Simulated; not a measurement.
`[CH3][SnH2][BH][SiH3]` + `CN[SiH2]F` → `CN([SiH3])[SiH2]F` + `[BH2][SnH2][CH3]`  (cleavage of the Si–B bond)

Computed with an electronic-structure code on PBE0-D4/def2-TZVP structures; ΔE is electronic, products minus reactants. CCSD(T)/CBS is the MP2 limit (def2-TZVPP, def2-QZVPP) plus CCSD(T) − MP2 in def2-TZVPP, frozen cores. Functionals use def2-TZVPP. B3LYP here is the variant with VWN-RPA as its local correlation; programs differ in this. Elements past krypton have def2 core potentials. For Sn outer-core shells are correlated without core-valence functions, which leaves a few kJ/mol of doubt a bond. One conformer a species, not always the lowest.

`[CH3][SnH2][BH][SiH3]`:

Cartesian coordinates in Å:
```
C -0.310 -0.701 -1.959
Sn 1.268 -0.729 -0.505
B 0.729 0.339 1.402
Si -1.103 1.089 1.694
H -1.204 -1.170 -1.547
H -0.007 -1.243 -2.855
H -0.548 0.327 -2.232
H 2.677 -0.052 -1.209
H 1.634 -2.365 -0.136
H 1.595 0.498 2.212
H -2.168 0.241 1.090
H -1.086 2.382 0.939
H -1.476 1.384 3.105
```

`CN[SiH2]F`:

```xyz
10

C     1.237   -0.460    0.492
N     0.331    0.527   -0.061
Si   -1.315    0.284   -0.372
F    -1.631   -0.586   -1.685
H     1.833   -0.968   -0.273
H     1.921   -0.006    1.215
H     0.663   -1.223    1.023
H     0.795    1.310   -0.492
H    -1.937    1.608   -0.597
H    -1.897   -0.487    0.750
```

`CN([SiH3])[SiH2]F`:

```xyz
13

C     1.154    0.032    0.983
N     0.076   -0.054   -0.005
Si   -0.009    1.248   -1.148
Si   -1.085   -1.293    0.144
F    -2.172   -0.989    1.282
H     1.274   -0.920    1.507
H     0.961    0.806    1.733
H     2.109    0.259    0.497
H     1.265    1.323   -1.915
H    -0.194    2.555   -0.460
H    -1.151    0.994   -2.059
H    -1.821   -1.421   -1.131
H    -0.407   -2.539    0.573
```

`[BH2][SnH2][CH3]`:

Z-matrix (Å, degrees):
```
Sn
C 1 2.146
B 1 2.247 2 113.9
H 1 1.717 2 108.3 3 -121.9
H 1 1.716 2 108.4 3 123.2
H 2 1.090 1 110.3 3 179.1
H 2 1.090 1 110.0 3 -60.7
H 2 1.090 1 109.9 3 59.0
H 3 1.195 1 120.4 2 176.5
H 3 1.195 1 121.7 2 -3.8
```

CCSD(T)/CBS gives -55.9 kJ/mol.

(1) Another level gave -35.3 kJ/mol. Which?
A. B3LYP/def2-TZVPP
B. SCS-MP2/def2-TZVPP
C. PBE/def2-TZVPP
D. ωB97M-V/def2-TZVPP

Largest T1 diagnostic among the species: 0.013.

## Answers

(1) C. PBE -35.3, SCS-MP2/def2-TZVPP -67.5, B3LYP -50.8, ωB97M-V -59.3 kJ/mol.

The D4 term adds −4.0 kJ/mol with B3LYP and −1.9 kJ/mol with PBE0; it sums over pairs of atoms, weighted by their polarisabilities, and B3LYP, whose exchange is more repulsive, gets the larger term. From PBE to PBE0 (25 % exact exchange), in def2-TZVPP and without D4, ΔE moves by −7.0 kJ/mol.

CCSD(T)/CBS has its own doubt, a few kJ/mol and more with outer-core shells, so smaller differences from it don't rank the levels.

Wall times of runs on species here (10 to 13 atoms): PBE0-D4/def2-TZVPP single point (4 runs), 2.7 to 3.8 s each on 2 to 4 threads; B97M-V/def2-TZVPP single point (2 runs), 9 to 13 s each on 2 threads; wB97M-V/def2-TZVPP single point (4 runs), 9 to 15 s each on 2 to 4 threads; PBE0-D4/def2-TZVP relaxation (4 runs), 20 s to 3.9 min each on 2 to 4 threads; CCSD(T)/def2-TZVPP single point (4 runs), 12 s to 5.3 min each on 2 to 4 threads, plus one NVIDIA H100 GPU for one of the runs; PBE0-D4/def2-TZVP vibrational analysis (2 runs), 2.4 to 3.2 min each on 2 threads. They ran on various AMD EPYC, Arm Neoverse and Intel Xeon processors. The hosts and some GPUs were shared, so the times are rough. The program was a development build.
